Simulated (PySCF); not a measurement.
**A series of derivatives of [GeH3][CH2][GeH3]**

Parent skeleton `[GeH3:1][CH2:2][GeH3:3]`; one hydrogen on atom 1 is replaced by X. Hydrogens on one atom are averaged.

PySCF calculation with σ from GIAO-PBE0/pcSseg-1 and geometry from PBE0-D3(BJ)/def2-SVP; no solvent, non-relativistic Hamiltonian, equivalent nuclei averaged, single conformer.

Chemical shifts δ = σref − σ; ⁷³Ge against GeMe4; ¹³C, ¹H against TMS, all at this level.

Parent (X = H): Ge1 -210.0, C2 -13.9, Ge3 -210.0, H(Ge1) 3.95, H(C2) -0.04, H(Ge3) 3.95 ppm. Effects are Δδ = δ(X) − δ(H), positive for deshielding.

(1) Give Δδ (ppm) for X = NHCH3, propynyl, COCF3, CH2SiH3, B(OH)2.

(2) Which position responds most, and to which substituents?

## Answers

(1) 
```
       X                            SMILES     Ge1    C2    Ge3  H(Ge1)  H(C2)  H(Ge3)
   NHCH3            C[NH][GeH2][CH2][GeH3]  +153.8  +3.7  -12.0   +0.75  +0.25   +0.00
propynyl           CC#[C][GeH2][CH2][GeH3]   +37.3  +4.2   -6.2   +0.51  +0.01   +0.05
   COCF3  O=[C]([GeH2][CH2][GeH3])C(F)(F)F   +40.8  -1.6   -4.0   +0.75  +0.30   -0.06
 CH2SiH3      [SiH3][CH2][GeH2][CH2][GeH3]   +97.2  +1.5  -12.1   +0.33  +0.06   -0.05
  B(OH)2          O[B](O)[GeH2][CH2][GeH3]   -28.8  -0.5   +0.6   -0.14  +0.03   -0.07
```

(2) Ge1: from -28.8 ppm with B(OH)2 to +153.8 ppm with NHCH3.

Run times: 6 timed runs behind this (PBE0/pcSseg-1 NMR shielding; inputs of 11 to 17 atoms) needed 21 to 74 s of wall time each (median 36 s), on one thread of Arm Neoverse N1 or Arm Neoverse V1 (where recorded). Some hosts were shared with other jobs, which can slow a run.
